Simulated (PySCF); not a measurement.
In2(mu-Cl)2(Cl)4 (Cl₆In₂), SMILES [Cl][In]([Cl])[Cl].[Cl][In]([Cl])[Cl] (of the two monomers; the molecule is their bridged dimer), neutral, multiplicity 1.

Coordinates come from a B3LYP-D3(BJ)/def2-SVP optimisation. The isomer is the one that the SMILES or the coordinates give; other isomers of the formula were not compared. The def2 effective core potentials stand for the cores of In; spin–orbit coupling is left out.

These are PySCF with HF/def2-SVP values and carry that method's errors.

Isolated molecule, no solvent.

Task: Estimate the frontier levels, gap, dipole moment and polarisability. (An estimate is asked for; the answer gives what the named calculation found.)

Result: 
The highest occupied level is -12.73 eV. The lowest empty level comes out as 0.29 eV, the orbital gap is 13.01 eV and the dipole moment is 0.01 D. The quadrupole, principal values (traceless, Buckingham form, about the centre of nuclear charge) is -10.82, -4.22, 15.04 D·Å, the mean static polarisability is 102.6 bohr³ (15.21 Å³) and the polarisability, principal values comes out as 78.1, 114.2, 115.6 bohr³.
